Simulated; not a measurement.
A set of 12 reactions (carbene extrusion), with CCSD(T)/CBS values in kJ/mol:

```csv
reaction,ΔE
`C=C(N)CN` → `C=C(N)N` + `[CH2]` (triplet),416.1
`FC(F)C1CO1` → `FC1CO1` + `[CH]F`,390.4
`SC[SiH2][SeH]` → `[CH2]` (triplet) + `S[SiH2][SeH]`,360.1
`C[SiH](O)[GeH2][OH]` → `[CH2]` (triplet) + `O[SiH2][GeH2][OH]`,484.4
`C[CH2][Ge][O]C` → `[CH2]` (triplet) + `C[CH2][Ge][OH]`,383.8
`SCBCl` → `[CH2]` (triplet) + `SBCl`,344.3
`CCOC(F)F` → `COC(F)F` + `[CH2]` (triplet),448.9
`CC(C)=CN` → `C/C=C/N` + `[CH2]` (triplet),445.2
`C=CCC(C)C` → `C=CC(C)C` + `[CH2]` (triplet),435.3
`NCC[SiH2]N` → `[CH2]` (triplet) + `NC[SiH2]N`,444.1
`BNCC=C` → `BNC=C` + `[CH2]` (triplet),418.5
`C/N=C\Br` → `[CH2]` (triplet) + `N=CBr`,433.5
```

Gas-phase electronic energies from the program, PBE0-D4/def2-TZVP geometries. CBS: MP2 limit from def2 TZ/QZ plus the TZ coupled-cluster correction, frozen cores. This one scheme is used for every species. Double bonds are as drawn, so ΔE can hold a change between cis and trans. Functionals use def2-TZVPP. B3LYP here is the variant with VWN-RPA as its local correlation; programs differ in this. Triplets are unrestricted, without spin–orbit coupling. For Br, Ge, Se outer-core shells are correlated without core-valence functions, which leaves a few kJ/mol of doubt a bond. Scalar relativity is left out up to krypton. Each species was taken in one conformer, which may not be the lowest.

Problem. Give the mean, mean absolute and largest difference (level minus CCSD(T)/CBS, kJ/mol) for: r2SCAN-D4, B3LYP-D4, ωB97X-V, B2PLYP, PBE, r2SCAN, PBE0, B3LYP, MP2/def2-TZVPP, CCSD/def2-TZVPP, HF/def2-QZVPP, HF/CBS(def2), MP2/CBS(def2), CCSD/CBS(def2). (An estimate is asked.)

Solution. Computed: 
```
          level    mean  mean absolute  largest
      r2SCAN-D4   -20.5           23.8    -31.4
       B3LYP-D4    -7.6            7.6    -12.8
        ωB97X-V     9.6            9.6     14.1
         B2PLYP   -10.1           10.1    -13.5
            PBE    -1.0            3.7      7.9
         r2SCAN   -22.4           25.5    -33.2
           PBE0    -7.3           10.1     16.5
          B3LYP   -18.1           18.1    -22.7
 MP2/def2-TZVPP     3.1            3.6     23.1
CCSD/def2-TZVPP   -21.3           21.3    -25.5
  HF/def2-QZVPP  -139.7          139.7   -154.8
   HF/CBS(def2)  -139.7          139.7   -154.8
  MP2/CBS(def2)    13.8           13.8     27.7
 CCSD/CBS(def2)   -10.7           10.7    -13.8
```

The largest T1 diagnostic in the set is 0.018, for `[CH]F` (customary mark 0.02).

CCSD(T)/CBS is a level of theory with its own doubt, and the functionals carry their triple-zeta basis error, so these figures describe this set and don't rank the functionals.

Wall-clock times of runs on species here (3 to 18 atoms): PBE0-D4/def2-TZVPP single point (26 runs), 0.5 to 9 s each on 2 to 4 threads, plus one NVIDIA H100 GPU for 3 of the runs; wB97X-V/def2-TZVPP single point (26 runs), 0.96 to 16 s each on 2 to 4 threads, plus one NVIDIA H100 GPU for 3 of the runs; MP2/def2-QZVPP single point (22 runs), 6.5 to 46 s each on 2 to 4 threads, plus one NVIDIA H100 GPU for 4 of the runs; PBE0-D4/def2-TZVP vibrational analysis (19 runs), 1.9 s to 5.8 min each on 2 to 4 threads, plus one NVIDIA H100 GPU for 2 of the runs. They ran on various AMD EPYC, Arm Neoverse and Intel Xeon processors (where recorded). Some hosts and some GPUs were shared, so the times are rough. The program was a development build.
